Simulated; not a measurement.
Reactions of FH6NOSi2 (`N[SiH](O)[SiH2]F`).

Program: an electronic-structure code. Geometries: PBE0-D4/def2-TZVP. ΔE: electronic, gas phase. CCSD(T)/CBS is the MP2 limit (def2-TZVPP, def2-QZVPP) plus CCSD(T) − MP2 in def2-TZVPP, frozen cores. This one scheme is used for every species. DFT in def2-TZVPP. Elements past krypton have def2 core potentials. For Ge, I outer-core shells are correlated without core-valence functions, which leaves a few kJ/mol of doubt a bond. Scalar relativity is left out up to krypton. One conformer a species, not always the lowest.

```csv
reaction,PBE-D4 (kcal/mol)
`N[SiH](O)[SiH2]F` + SiH₄ → `N[SiH](O)[SiH2][SiH3]` + H–F,21.5
`N[SiH](O)[SiH2]F` + `CC(F)I` → `O[SiH](I)[SiH2]F` + `CC(N)F`,-12.6
`N[SiH](O)[SiH2]F` + `NCNCO` → `NC[SiH](N)O` + `OCN[SiH2]F`,-26.2
`N[SiH](O)[SiH2]F` + `COC(N)(F)F` → `N[SiH](F)[SiH2]F` + `COC(N)(O)F`,-11.2
`N[SiH](O)[SiH2]F` → `O[SiH](F)N[SiH3]`,-19.8
`N[SiH](O)[SiH2]F` + `C=S` → `N[SiH](O)C=S` + `F[SiH3]`,-2.4
`N[SiH](O)[SiH2]F` + `[CH3][GeH]([NH2])[Cl]` → `O[SiH](Cl)[SiH2]F` + `[CH3][GeH]([NH2])[NH2]`,10.1
`N[SiH](O)[SiH2]F` + H–F → `N[SiH](O)F` + `F[SiH3]`,-36.8
`N[SiH](O)[SiH2]F` + `CC(N)F` → `N[SiH](N)O` + `CC(F)[SiH2]F`,-17.1
`N[SiH](O)[SiH2]F` + HCl → `O[SiH](Cl)[SiH2]F` + NH₃,-11.1
```

(1) Give the CCSD(T)/CBS values in the same order. (Estimate.)

Largest T1 diagnostic: 0.016, for `C=S`.

## Answers

(1) The calculation gave: 25.6, -12.0, -31.9, -12.6, -25.9, -6.4, 9.1, -43.3, -23.1, -10.7 kcal/mol.

Wall times of runs on species here (2 to 14 atoms): PBE-D4/def2-TZVPP single point (25 runs), 0.2 to 5.5 s each on 2 to 4 threads, plus one NVIDIA H100 GPU for one of the runs; CCSD(T)/def2-TZVPP single point (25 runs), 0.25 s to 6.1 min each on 2 to 4 threads, plus one NVIDIA H100 GPU for 2 of the runs. They ran on various AMD EPYC, Arm Neoverse and Intel Xeon processors (where recorded). Some hosts and some GPUs were shared, and the program was a development build.
